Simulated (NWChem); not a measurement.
|  | SMILES | formula | geometry optimised at |
|---|---|---|---|
| A | C=[CH][InH][Cl] | C2H4ClIn | PBE0/def2-SVP |
| B | [CH3][Be][Cl] | CH3BeCl | B3LYP/6-31G* (spherical d) |
| C | [OH][In]([OH])[SH] | InH3SO2 | PBE0/def2-SVP |
| D | [Cl][Bi]([Cl])[TeH] | BiHTeCl2 | PBE0/def2-SVP |

**Question.** Rank by dipole moment, lowest first, as NWChem gives it at PBE/def2-SVP; def2 core potentials past Kr. Flexible species stand in one conformer each, which need not be the lowest.

**Answer.** C (0.57 D), B (1.06 D), A (2.92 D), D (3.49 D)
